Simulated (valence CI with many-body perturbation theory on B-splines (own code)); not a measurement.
**Rn⁸⁰⁺: electric-dipole lines**

Method: valence CI with perturbative core correlation (CI+MBPT): four valence electrons over a frozen Dirac-Fock core [He], radial functions for each j: 11 s, 11 p, 10 d, 8 f, 5 g, 2 h, with the one-electron correlation potential Σ1 (screened to all orders), the two-electron term Σ2, the three-electron term Σ3, Breit, model QED; selected single and double excitations, second order for the rest, scaled by the run's own slope (own B-spline code, finite nucleus).

The last digits are not significant, and no measured levels were compared; by estimate large intervals hold to a few tenths of a per cent, small ones and those within an open d or f shell to about a per cent. Among the levels kept, up to 1100 cm⁻¹ of a level comes from second order outside the variational space, and about a tenth of that is noise between levels of different J, which matters for small intervals.

Lines 1 to 50 of 590 in falling wavelength, among levels below 1595.7 Ry, chosen from the strongest by gf and those to the six lowest levels. Wavelengths and rates use the calculated energies. Electric multipoles are in the length gauge, E1 and E2 with the static RPA response of the core. Weak lines are less certain than strong ones. Lines between different terms over intervals too small for the method are left out, as are lines whose strength nearly cancels. The highest levels of a list are the least certain.

Levels are named by their leading jj configuration (3d3/2^4 stands for four electrons in 3d with j = 3/2), which in mixed levels can hold well under half, so a name can repeat and another be missing. Letters in brackets count levels of one name in rising energy.

| λ vac (nm) | Upper | Lower | A (s⁻¹) | log gf | Branch % |
| --- | --- | --- | --- | --- | --- |
| 23.18 | (2s 2p1/2^2 4f7/2) J=3 | (2s 2p1/2^2 4d5/2) J=2 | 2.52e+09 | -0.85 | 0.0 |
| 21.08 | (2s 2p1/2^2 4f7/2) J=4 | (2s 2p1/2^2 4d5/2) J=3 | 3.51e+09 | -0.68 | 0.0 |
| 20.86 | (2s^2 2p1/2 4f7/2) J=4 | (2s^2 2p1/2 4d5/2) J=3 | 3.61e+09 | -0.67 | 0.0 |
| 20.40 | (2s^2 2p1/2 4f7/2) J=3 | (2s^2 2p1/2 4d5/2) J=2 | 3.68e+09 | -0.79 | 0.0 |
| 11.93 | (2s^2 2p1/2 4f5/2) J=2 | (2s^2 2p1/2 4d3/2) J=1 | 1.56e+10 | -0.78 | 0.0 |
| 11.39 | (2s 2p1/2^2 4f5/2) J=3 | (2s 2p1/2^2 4d3/2) J=2 | 2.06e+10 | -0.55 | 0.0 |
| 11.15 | (2s 2p1/2^2 4f5/2) J=2 | (2s 2p1/2^2 4d3/2) J=1 | 1.99e+10 | -0.73 | 0.0 |
| 10.84 | (2s^2 2p1/2 4f5/2) J=3 | (2s^2 2p1/2 4d3/2) J=2 | 2.40e+10 | -0.53 | 0.0 |
| 9.899 | (2s 2p1/2^2 4d5/2) J=3 | (2s 2p1/2^2 4p3/2) J=2 | 5.32e+10 | -0.26 | 0.0 |
| 9.879 | (2s^2 2p1/2 4d5/2) J=2 | (2s^2 2p1/2 4p3/2) J=1 | 4.45e+10 | -0.49 | 0.0 |
| 9.696 | (2s^2 2p1/2 4d5/2) J=3 | (2s^2 2p1/2 4p3/2) J=2 | 5.60e+10 | -0.26 | 0.0 |
| 9.586 | (2s 2p1/2^2 4d5/2) J=2 | (2s 2p1/2^2 4p3/2) J=1 | 5.33e+10 | -0.44 | 0.0 |
| 8.501 | (2s 2p3/2^2 3p1/2) J=2 [a] | (2s 2p3/2^2 3s) J=3 | 1.60e+10 | -1.06 | 0.0 |
| 8.481 | (2s 2p3/2^2 3p1/2) J=3 | (2s 2p3/2^2 3s) J=3 | 9.41e+09 | -1.15 | 0.0 |
| 7.131 | (2s 2p1/2 2p3/2 3p1/2) J=2 [b] | (2s 2p1/2 2p3/2 3s) J=3 | 2.34e+10 | -1.05 | 0.0 |
| 4.462 | (2p1/2^2 2p3/2 3d5/2) J=2 | (2p1/2^2 2p3/2 3p3/2) J=2 | 4.91e+10 | -1.14 | 0.0 |
| 4.309 | (2s 2p1/2 2p3/2 3d5/2) J=5 | (2s^2 2p3/2 3d5/2) J=4 | 1.05e+11 | -0.49 | 20.2 |
| 4.230 | (2s 2p1/2 2p3/2 3d5/2) J=4 [b] | (2s^2 2p3/2 3d5/2) J=3 | 8.13e+10 | -0.71 | 0.0 |
| 4.186 | (2p1/2^2 2p3/2 3d5/2) J=3 | (2p1/2^2 2p3/2 3p3/2) J=2 | 1.45e+11 | -0.57 | 0.0 |
| 4.168 | (2s 2p1/2^2 3d5/2) J=3 | (2s 2p1/2^2 3p3/2) J=2 | 1.76e+11 | -0.49 | 0.0 |
| 4.155 | (2s 2p1/2 2p3/2 3d5/2) J=2 [d] | (2s 2p1/2 2p3/2 3p3/2) J=1 [d] | 1.11e+11 | -0.84 | 0.0 |
| 4.148 | (2p1/2^2 2p3/2 3d5/2) J=4 | (2p1/2^2 2p3/2 3p3/2) J=3 | 1.83e+11 | -0.37 | 0.3 |
| 4.127 | (2s 2p1/2 2p3/2 3d5/2) J=2 [c] | (2s 2p1/2 2p3/2 3p3/2) J=1 [c] | 1.21e+11 | -0.81 | 0.0 |
| 4.115 | (2s 2p1/2 2p3/2 3d5/2) J=4 [a] | (2s 2p1/2 2p3/2 3p3/2) J=3 [a] | 1.68e+11 | -0.42 | 0.2 |
| 4.101 | (2s 2p1/2 2p3/2^2) J=2 [a] | (2s^2 2p3/2^2) J=2 | 3.91e+09 | -2.31 | 0.0 |
| 4.099 | (2s^2 2p1/2 3d5/2) J=2 | (2s^2 2p1/2 3p3/2) J=1 | 1.24e+11 | -0.81 | 0.0 |
| 4.094 | (2s 2p1/2 2p3/2 3d5/2) J=3 [c] | (2s 2p1/2 2p3/2 3p3/2) J=2 [c] | 1.35e+11 | -0.62 | 0.0 |
| 4.091 | (2s 2p1/2 2p3/2 3d5/2) J=3 [d] | (2s 2p1/2 2p3/2 3p3/2) J=2 [d] | 1.46e+11 | -0.59 | 0.0 |
| 4.090 | (2s 2p1/2 2p3/2 3d5/2) J=3 [b] | (2s 2p1/2 2p3/2 3p3/2) J=3 [b] | 6.37e+10 | -0.95 | 0.0 |
| 4.055 | (2s 2p1/2 2p3/2 3d5/2) J=3 [a] | (2s 2p1/2 2p3/2 3p3/2) J=2 [a] | 1.23e+11 | -0.67 | 0.0 |
| 4.044 | (2s 2p1/2 2p3/2 3d5/2) J=4 [c] | (2s 2p1/2 2p3/2 3p3/2) J=3 [c] | 1.79e+11 | -0.40 | 0.0 |
| 4.039 | (2s 2p1/2 2p3/2 3d5/2) J=4 [b] | (2s 2p1/2 2p3/2 3p3/2) J=3 [b] | 5.51e+10 | -0.92 | 0.0 |
| 4.030 | (2s^2 2p3/2 3d5/2) J=3 | (2s^2 2p3/2 3p3/2) J=2 | 1.27e+11 | -0.67 | 0.0 |
| 4.016 | (2s 2p1/2 2p3/2 3d5/2) J=3 [b] | (2s^2 2p3/2 3d5/2) J=2 | 7.77e+10 | -0.88 | 0.0 |
| 4.008 | (2s^2 2p1/2 3d5/2) J=3 | (2s^2 2p1/2 3p3/2) J=2 | 1.81e+11 | -0.52 | 0.0 |
| 3.972 | (2s 2p1/2 2p3/2 3d5/2) J=5 | (2s 2p1/2 2p3/2 3p3/2) J=4 | 6.67e+10 | -0.76 | 12.9 |
| 3.971 | (2s 2p1/2^2 3d5/2) J=2 | (2s 2p1/2^2 3p3/2) J=1 | 1.76e+11 | -0.68 | 0.0 |
| 3.948 | (2p1/2^2 2p3/2 3d5/2) J=2 | (2p1/2^2 2p3/2 3p3/2) J=1 | 1.31e+11 | -0.82 | 0.0 |
| 3.903 | (2s^2 2p3/2 3d5/2) J=4 | (2s^2 2p3/2 3p3/2) J=3 | 1.84e+11 | -0.42 | 2.6 |
| 3.878 | (2s 2p1/2 2p3/2 3d5/2) J=2 [a] | (2s 2p1/2 2p3/2 3p3/2) J=1 [a] | 1.23e+11 | -0.86 | 0.0 |
| 3.807 | (2s^2 2p3/2 3d5/2) J=2 | (2s^2 2p3/2 3p3/2) J=1 | 1.12e+11 | -0.92 | 0.0 |
| 3.789 | (2s 2p1/2 2p3/2 3d5/2) J=2 [b] | (2s 2p1/2 2p3/2 3p3/2) J=2 [b] | 7.46e+10 | -1.10 | 0.0 |
| 3.584 | (2s 2p1/2 2p3/2 3d5/2) J=4 [b] | (2s 2p1/2 2p3/2 3p3/2) J=4 | 4.91e+10 | -1.07 | 0.0 |
| 3.554 | (2s 2p1/2 2p3/2^2) J=3 | (2s^2 2p3/2^2) J=2 | 2.14e+10 | -1.55 | 0.2 |
| 3.541 | (2p1/2^2 2p3/2 3d5/2) J=1 | (2p1/2^2 2p3/2 3p3/2) J=1 | 1.29e+11 | -1.14 | 0.0 |
| 3.537 | (2s 2p1/2^2 4d3/2) J=2 | (2s^2 2p1/2 4d3/2) J=1 | 9.07e+10 | -1.07 | 0.0 |
| 3.471 | (2s^2 2p3/2 3d5/2) J=1 | (2s^2 2p3/2 3p3/2) J=1 | 1.28e+11 | -1.16 | 0.0 |
| 3.464 | (2s 2p1/2^2 4p3/2) J=2 | (2s^2 2p1/2 4p3/2) J=1 | 1.63e+11 | -0.83 | 0.1 |
| 3.384 | (2s 2p1/2^2 3p3/2) J=2 | (2s^2 2p1/2 3p3/2) J=1 | 8.10e+10 | -1.16 | 0.0 |
| 3.320 | (2s 2p1/2^2 2p3/2) J=2 | (2s^2 2p1/2 2p3/2) J=2 | 2.23e+10 | -1.73 | 44.6 |

The calculation behind this took 1.8 min of wall time on one thread of Arm Neoverse V1. The host was shared, so the time is rough.
